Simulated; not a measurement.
PBE exchange is replaced step by step with exact exchange (0 % is PBE, 25 % PBE0; no dispersion term), basis def2-SVP. System: trans-NiCl2(NCMe)2 (C₄H₆Cl₂N₂Ni). Total charge 0; singlet. Geometry: B3LYP-D4/def2-SVP, each spin state at its own.

Geometry of the singlet:

Cartesian coordinates in Å:
```
Ni 0.002 0.003 0.002
Cl 0.240 -0.100 -2.178
N 1.362 -1.227 0.208
C 2.212 -1.994 0.334
C 3.284 -2.960 0.493
H 2.863 -3.972 0.598
H 3.873 -2.725 1.392
H 3.944 -2.938 -0.388
Cl -0.236 0.105 2.183
N -1.359 1.231 -0.204
C -2.211 1.995 -0.333
C -3.286 2.958 -0.495
H -2.883 3.981 -0.445
H -4.030 2.829 0.305
H -3.776 2.815 -1.470
```

The name describes the singlet; other states may take another shape.

```csv
exact exchange (%),HOMO (eV),LUMO (eV),gap (eV),triplet − singlet (kJ/mol)
10,-4.92,-2.39,2.52,30.2
15,-5.30,-2.07,3.23,16.8
40,-7.04,-0.31,6.74,-54.8
```

Time and hardware: 6 timed runs behind this (inputs of 15 atoms) took 2.4 to 9 s of wall time each (median 4.6 s), on 4 threads of Intel Xeon 6975P-C. The hosts were shared, so the times are rough. The program was a development build.
